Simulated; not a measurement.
Input:

Input:
```yaml
crystal:
  periodic: [false, false, false]
  atoms:
    - {symbol: N, position_ang: [0.03236331, 0.03456173, -0.63661668]}
    - {symbol: H, position_ang: [0.96782361, 0.03942389, -1.02053909]}
    - {symbol: H, position_ang: [-0.48127659, 0.85765508, -1.00041854]}
    - {symbol: H, position_ang: [-0.46080354, -0.79710283, -1.00218577]}
    - {symbol: Cl, position_ang: [-0.00981237, 0.01373183, 2.35183856]}
    - {symbol: H, position_ang: [0.01473699, -0.03672123, 0.94692165]}
    - {symbol: H, position_ang: [-0.01133822, -0.03803559, 0.33171565]}
basis:
  gaussian:
    orbitals: def2-TZVP
hamiltonian:
  xc: b3lyp
  dispersion: d3bj
total_charge: 1
relax: {f_tol: 0.002, max_steps: 150}
```

Q: Which total energy does the run end on?

A: -517.77702 Eh (B3LYP-D3(BJ)/def2-TZVP). The basis has 98 functions.
